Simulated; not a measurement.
The meitnerium anion Mt- inside a hard spherical wall (all orbitals vanish at R), configuration held at [Rn] 5f14 6d8 7s2 and not refilled when levels cross. All-electron calculation, scalar-relativistic Kohn-Sham, PBE, spin-polarised, spherical densities, finite nucleus; open shells are filled with parallel spins first (spin-orbit coupling, left out, can overturn this in heavy ions); Fermi nuclear charge, rms radius 6.02 fm (estimated from 0.836 A^(1/3) + 0.57 fm). Program: a radial shooting solver on a logarithmic mesh with Libxc functionals. Eigenvalues in eV for spin up, with the zero of energy where the potential of the charges vanishes at infinity; a dash marks a level that is unbound or too diffuse for the functional's potential to be trusted. A positive occupied level is held by the wall or, in an anion where self-interaction has pushed it up, behind a barrier. The pressure on the wall is -dE/dV.

\begin{tabular}{lrrrrrrrrr}
R (bohr) & E (hartree) & kinetic (hartree) & e(6p) & e(5f) & e(7s) & e(6d) & e(7p, empty) & e(7d, empty) & pressure (GPa) \\ \hline
20 & -43589.4171 & 56377.794 & -43.059 & -42.077 & -1.695 & 1.032 & 2.488 & 2.897 & 0.000383 \\
15 & -43589.4167 & 56377.791 & -42.927 & -41.949 & -1.590 & 1.153 & 3.123 & 4.076 & 0.00108 \\
10 & -43589.4144 & 56377.798 & -42.665 & -41.689 & -1.394 & 1.387 & 4.174 & 6.956 & 0.0384 \\
8 & -43589.4058 & 56377.848 & -42.211 & -41.230 & -1.051 & 1.789 & 5.190 & 9.866 & 0.342 \\
6 & -43589.3431 & 56378.199 & -40.493 & -39.463 & 0.322 & 3.297 & 8.062 & 16.858 & 5.06 \\
5 & -43589.1909 & 56378.965 & -37.982 & -36.814 & 2.555 & 5.521 & 12.060 & 25.110 & 25.1 \\
4 & -43588.6155 & 56381.543 & -32.288 & -30.585 & 8.681 & 10.876 & 22.266 & 43.300 & 159 \\
3 & -43585.8621 & 56392.832 & -18.566 & -14.740 & 29.934 & 26.112 & 55.488 & 92.921 & 1540 \\
2 & -43563.8411 & 56479.249 & 32.711 & 39.754 & 147.14 & 94.021 & 213.63 & 290.04 & 35500 \\
1.5 & -43491.9210 & 56738.890 & 151.00 & 133.13 & 420.63 & 249.37 & 542.77 & 661.90 & 306000 \\
\end{tabular}

Time and hardware: 10 timed runs behind this took 0.26 to 0.43 s of wall time each (median 0.29 s), on one thread (processor not recorded).
